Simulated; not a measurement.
The numbers below are computed, except where a source is named.
Species: the fermium ion Fm9+. Configuration: [Rn] 5f5.

Code: a radial shooting solver on a logarithmic mesh with Libxc functionals. Model: scalar-relativistic Kohn-Sham, PBE, spin-unpolarised, spherical densities, point nucleus.

Energy parts (eV):
part                       energy
total                  -944563.31
kinetic                1161151.57
electron-nucleus      -2423284.00
Hartree                 332377.58
exchange-correlation    -14808.46

Orbitals (lengths in bohr, moments of r in powers of bohr; <r^-3> diverges for s and p1/2):
| orbital | occ. | eigenvalue (eV) | <r^2> | <r^-3> |
|---|---|---|---|---|
| 1s | 2 | -143154.2 | 0.0002038 | - |
| 2s | 2 | -27791.55 | 0.003013 | - |
| 2p | 6 | -22306.32 | 0.002845 | 68430 |
| 3s | 2 | -7320.028 | 0.01936 | - |
| 3p | 6 | -5828.263 | 0.02161 | 17170 |
| 3d | 10 | -4711.310 | 0.01815 | 1750 |
| 4s | 2 | -2070.968 | 0.08775 | - |
| 4p | 6 | -1585.938 | 0.1053 | 4722 |
| 4d | 10 | -1160.284 | 0.1138 | 446.1 |
| 4f | 14 | -730.2942 | 0.1074 | 103.0 |
| 5s | 2 | -597.9344 | 0.3543 | - |
| 5p | 6 | -440.9222 | 0.4540 | 1247 |
| 5d | 10 | -292.3235 | 0.5917 | 102.3 |
| 6s | 2 | -197.5138 | 1.436 | - |
| 6p | 6 | -151.6225 | 1.964 | 290.4 |
| 5f | 5 | -151.5767 | 0.9337 | 16.11 |

The highest occupied level is 5f at -151.58 eV. Summed over all electrons, <r^2> = 32.50 bohr^2, which gives a Langevin (diamagnetic) susceptibility term of -25.7 x 10^-6 cm^3/mol. For comparison, the ionisation energy in NIST's Atomic Spectra Database is 162 eV (theoretical). In exact Kohn-Sham theory the highest level is minus the ionisation energy, but local and semilocal functionals leave it too shallow, through self-interaction and a potential that decays too fast; potentials with the right tail come closer. The density falls to 0.001 e/bohr^3 at r = 2.70 bohr.

Beside tabulated values, note that spin-unpolarised runs miss the spin-polarisation part of the exchange energy of open shells, and scalar-relativistic runs lack spin-orbit coupling.

Time and hardware: the run behind this took 0.18 s on one thread (processor not recorded).
